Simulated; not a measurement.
A set of 12 reactions (group exchange), with CCSD(T)/CBS values in kJ/mol:

```csv
reaction,ΔE
`CO[SiH](C)Cl` + `CF` → `C[SiH](Cl)CF` + CH₃OH,124.1
`[SiH3]/C=C\[SiH2]Cl` + `[CH3][AlH2]` → `[CH3][AlH][SiH2]Cl` + `C=C[SiH3]`,-9.3
`C=C[SiH](O)[SiH2]O` + `BC` → `CB[SiH2]O` + `C=C[SiH2]O`,8.6
`[F][InH2]` + `FC=[Se]` → `F[C](=[Se])[InH2]` + H–F,63.1
`C=CC(C)CC` + `C1N[SiH2]1` → `CC1N[SiH2]1` + `C=CCCC`,-2.8
`[SiH3]C[SiH2]Br` + `C#COC` → `COC#C[SiH3]` + `C[SiH2]Br`,-43.2
`OBSCO` + CH₄ → `CBO` + `OCS`,82.5
`CC(C)S[SiH3]` + `OBO` → `CC(C)B(O)O` + `[SiH3]S`,-34.2
`C=NB[SiH3]` + `[NH2][AlH2]` → `C=N[BH][AlH][NH2]` + SiH₄,6.5
`C[O][SnH]([Cl])[Cl]` + `CCB(C)O` → `CCB(O)CC` + `[OH][SnH]([Cl])[Cl]`,-38.6
`C/[C]([GeH3])=C\F` + `C=C(O)S` → `O/C(S)=[CH]\[GeH3]` + `C/C=C\F`,-3.7
`C[O][Sn]([CH3])([F])[S]C` + `CB(C)[SiH3]` → `CCB(C)[SiH3]` + `C[O][Sn]([CH3])([F])[SH]`,-6.2
```

Gas-phase electronic energies from the program, PBE0-D4/def2-TZVP geometries. CBS: MP2 limit from def2 TZ/QZ plus the TZ coupled-cluster correction, frozen cores. This one scheme is used for every species. Double bonds are as drawn, so ΔE can hold a change between cis and trans. Functionals use def2-TZVPP. B3LYP here is the variant with VWN-RPA as its local correlation; programs differ in this. def2 core potentials past Kr. For Br, Ge, In, Se, Sn outer-core shells are correlated without core-valence functions, which leaves a few kJ/mol of doubt a bond. Scalar relativity is left out up to krypton. One conformer a species, not always the lowest.

Problem. Give the mean, mean absolute and largest difference (level minus CCSD(T)/CBS, kJ/mol) for: PBE-D4, r2SCAN-D4, ωB97X-V, ωB97M-V, PBE, r2SCAN, PBE0, B3LYP, HF/def2-TZVPP, MP2/def2-TZVPP, CCSD(T)/def2-TZVPP, HF/def2-QZVPP, SCS-MP2/def2-QZVPP, HF/CBS(def2). (An estimate is asked.)

Solution. The calculation gave: 
```
             level  mean  mean absolute  largest
            PBE-D4  -1.1            4.5    -12.9
         r2SCAN-D4   0.1            3.8     10.4
           ωB97X-V   1.1            2.9     17.0
           ωB97M-V   0.7            2.7     10.5
               PBE  -2.6            5.6    -15.2
            r2SCAN  -0.4            4.2     11.5
              PBE0  -2.7            4.2    -12.8
             B3LYP  -0.6            5.8     23.5
     HF/def2-TZVPP   0.6            8.6     29.2
    MP2/def2-TZVPP   0.9            2.9      7.8
CCSD(T)/def2-TZVPP  -0.7            1.0     -3.6
     HF/def2-QZVPP   1.0            9.0     31.6
SCS-MP2/def2-QZVPP   1.8            2.7      9.6
      HF/CBS(def2)   1.0            9.0     32.0
```

The largest T1 diagnostic in the set is 0.018, for `F[C](=[Se])[InH2]` (customary mark 0.02).

CCSD(T)/CBS is a level of theory with its own doubt, and the functionals carry their triple-zeta basis error, so these figures describe this set and don't rank the functionals.

Wall-clock times of runs on species here (2 to 18 atoms): PBE-D4/def2-TZVPP single point (48 runs), 0.2 to 17 s each on 2 to 8 threads, plus one NVIDIA H100 GPU for 6 of the runs; B97M-V/def2-TZVPP single point (35 runs), 0.45 to 46 s each on 2 to 8 threads, plus one NVIDIA H100 GPU for one of the runs; CCSD(T)/def2-QZVPP single point (12 runs), 0.75 s to 6.2 min each on 2 threads, plus one NVIDIA H100 GPU for 4 of the runs; PBE0-D4/def2-TZVP vibrational analysis (31 runs), 1.2 s to 5.8 min each on 2 to 4 threads, plus one NVIDIA H100 GPU for one of the runs. They ran on various AMD EPYC, Arm Neoverse and Intel Xeon processors (where recorded). Some hosts and some GPUs were shared with other jobs. The program was a development build.
